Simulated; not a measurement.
An input meant for Sn(OtBu)2 (C₈H₁₈O₂Sn) (charge 0, singlet).

```yaml
crystal:
  periodic: [false, false, false]
  atoms:
    - {symbol: Sn, position_ang: [-0.207249, -1.233891, -1.844425]}
    - {symbol: O, position_ang: [1.716525, -0.953273, -1.411510]}
    - {symbol: C, position_ang: [2.434232, -0.283849, -0.374020]}
    - {symbol: C, position_ang: [2.067628, 1.203291, -0.376268]}
    - {symbol: C, position_ang: [2.090133, -0.919152, 0.976408]}
    - {symbol: C, position_ang: [3.916839, -0.473929, -0.697766]}
    - {symbol: H, position_ang: [2.647746, 1.756858, 0.379895]}
    - {symbol: H, position_ang: [1.295701, 1.321980, 0.143609]}
    - {symbol: H, position_ang: [0.995701, 1.321980, -0.156391]}
    - {symbol: H, position_ang: [1.017874, -0.787670, 1.187810]}
    - {symbol: H, position_ang: [2.670733, -0.457843, 1.791873]}
    - {symbol: H, position_ang: [2.322482, -1.996217, 0.954097]}
    - {symbol: H, position_ang: [4.144851, -0.044601, -1.685675]}
    - {symbol: H, position_ang: [4.161912, -1.546926, -0.726976]}
    - {symbol: H, position_ang: [4.556017, 0.014145, 0.055506]}
    - {symbol: O, position_ang: [-0.926973, -0.226527, -0.235276]}
    - {symbol: C, position_ang: [-2.263753, 0.095644, 0.120068]}
    - {symbol: C, position_ang: [-3.227435, -1.029277, -0.275878]}
    - {symbol: C, position_ang: [-2.276524, 0.287009, 1.638881]}
    - {symbol: C, position_ang: [-2.653707, 1.400118, -0.584052]}
    - {symbol: H, position_ang: [-4.256176, -0.814335, 0.054925]}
    - {symbol: H, position_ang: [-3.253799, -1.162089, -1.371224]}
    - {symbol: H, position_ang: [-2.910919, -1.980332, 0.183267]}
    - {symbol: H, position_ang: [-1.971554, -0.645835, 2.138166]}
    - {symbol: H, position_ang: [-3.277762, 0.569693, 2.002065]}
    - {symbol: H, position_ang: [-1.562229, 1.075129, 1.922321]}
    - {symbol: H, position_ang: [-2.631778, 1.264157, -1.678433]}
    - {symbol: H, position_ang: [-1.939300, 2.196298, -0.323652]}
    - {symbol: H, position_ang: [-3.665840, 1.730281, -0.299129]}
basis:
  gaussian: {orbitals: def2-SVP}
magnetization: {spin_polarized: true, initial_magnetization: 0}
hamiltonian: {xc: {name: HSE06}, dispersion: d3bj}
scf: {omitted_lower_state_checks: [starts]}
```

```sh
$ dft run in.yaml --threads 2 --pin off --events-out ev --progress --plain --max-ram 20480MiB --backend cuda --devices 0, --max-vram 18GiB
```

It prints (some lines left out):

```
Functional definition: HSE06
2700 factors; integrals over basis functions are off by at most 1.3e-3 eV
203 factors; integrals over basis functions are off by at most 2.1e-7 eV
mean field evaluation 1: about -18456.5058 eV, gradient 6.9e1 eV
mean field evaluation 2: about -18383.1575 eV, gradient 1.4e2 eV
mean field evaluation 4: about -18479.5105 eV, gradient 5.9e0 eV
mean field evaluation 8: about -18479.6981 eV, gradient 5.5e-1 eV
mean field evaluation 16: about -18480.3942 eV, gradient 6.6e-4 eV
mean field -18480.39418646 eV, -679.1419598913 hartree, gradient 2.8e-5 eV, S^2 0.000000; 0 other end points of the search recorded, 0 dependent functions left out
reference -18480.39423842 eV, -679.1419618009 hartree; 52, 52 occupied and 204, 204 virtual orbitals, 2700 factors
Total energy: -18481.00820066 eV, -679.1645244970 hartree
Checks for a lower state left out: starts
```

In this input one atom was put on top of another. Self-consistency was reached. The result belongs to that input, not to the species as meant.

In the def2 sets Sn takes a core potential; there is no spin–orbit coupling. HSE06 is defined as in plane-wave codes, on full-range PBE exchange.

Time and hardware: the calculation behind this (29 atoms in its input) took 3.3 s (wall time) on one NVIDIA H100 GPU, with 2 threads of AMD EPYC 7R13. The host and GPU were shared with other jobs. The program was a development build.
